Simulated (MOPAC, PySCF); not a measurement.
C3H4O, SMILES `C#COC`, neutral singlet in the gas phase. 

Cartesian coordinates (Å):
```xyz
8

C      2.0155     0.5814     0.0221
C      1.0457    -0.1177    -0.1763
O      0.0313    -0.9014    -0.4005
C     -1.2644    -0.2887    -0.1645
H      2.8795     1.1864     0.1925
H     -1.3438     0.0228     0.8864
H     -1.3934     0.5781    -0.8277
H     -2.0042    -1.0624    -0.3938
```
Charge 0, multiplicity 1.

All levels are single points at this geometry (PBE-D3(BJ)/def2-TZVP); Pople sets use spherical d functions. Orbital energies aren't observables, and empty levels follow the basis.

```
level                          HOMO (eV)  LUMO (eV)  gap (eV)  dipole (D)  vertical IE, Delta-SCF (eV)
-----------------------------  ---------  ---------  --------  ----------  ---------------------------
PBE-D3(BJ)/def2-TZVP in PySCF      -5.73       0.10      5.83        2.01                         9.30
B3LYP/3-21G in PySCF               -6.36       1.85      8.21        2.25                            –
B3LYP/6-31G* in PySCF              -6.34       1.75      8.09        2.03                         9.20
BP86/6-31G* in PySCF               -5.38       0.71      6.09        2.02                            –
M06-2X/6-31G* in PySCF             -7.97       2.99     10.96        2.05                            –
SVWN5/6-31G* in PySCF              -5.41       0.60      6.01        2.04                         9.28
HF/3-21G in PySCF                  -9.78       6.38     16.16        2.46                            –
HF/6-31G* in PySCF                 -9.70       6.10     15.80        2.20                         8.36
HF/STO-3G in PySCF                 -7.62      10.68     18.30        1.65                            –
AM1 in MOPAC                       -9.94       1.32     11.26        1.78                            –
PM3 in MOPAC                      -10.01       1.28     11.29        1.50                            –
PM6 in MOPAC                       -9.71       0.77     10.47        2.29                            –
PM7 in MOPAC                       -9.83       0.85     10.68        2.09                            –
```
